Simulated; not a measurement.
Values are calculated unless marked as measured or tabulated.
Effect of the nuclear size on neutral actinium, [Rn] 6d1 7s2. Level of theory: Dirac Kohn-Sham, relativistic LDA (MacDonald-Vosko exchange, VWN5 correlation), spin-unpolarised, spherical densities, finite nucleus; open shells fill j = l - 1/2 first; Fermi nuclear charge, rms radius 5.6697 fm (a radial shooting solver on a logarithmic mesh with Libxc functionals). The rms radius is varied about that value; shifts are against it.

| rms radius (fm) | total energy shift (eV) | density at nucleus (e/bohr^3) | 1s1/2 shift (meV) | 2s1/2 shift (meV) | 6s1/2 shift (meV) | 6p1/2 shift (meV) | 7s1/2 shift (meV) | 6d3/2 shift (meV) | 7p1/2 (empty) shift (meV) |
|---|---|---|---|---|---|---|---|---|---|
| 4.7625 | -77.9 | 5.218e+06 | -30300 | -4930 | -12.4 | 1.43 | -0.945 | 1.17 | 0.497 |
| 5.1141 | -48.5 | 5.027e+06 | -18800 | -3070 | -7.74 | 0.888 | -0.588 | 0.726 | 0.309 |
| 5.6697 | 0 | 4.763e+06 | 0.000 | 0.000 | 0.000 | 0.000 | 0.000 | 0.000 | 0.000 |
| 6.0609 | 35.6 | 4.6e+06 | 13800 | 2250 | 5.67 | -0.650 | 0.431 | -0.533 | -0.227 |
| 7.0815 | 134 | 4.239e+06 | 51900 | 8450 | 21.3 | -2.43 | 1.62 | -2.00 | -0.850 |

Slopes of the eigenvalues against <r^2> in GHz/fm^2, as finite differences over the two radii next to the reference (eigenvalue slopes, not the field-shift constants of lines): 1s1/2 746000, 2s1/2 122000, 6s1/2 306, 6p1/2 -35.2, 7s1/2 23.3, 6d3/2 -28.8, 7p1/2 (empty) -12.2.

Cost: 5 timed runs behind this took 0.18 s of wall time each, on one thread (processor not recorded).
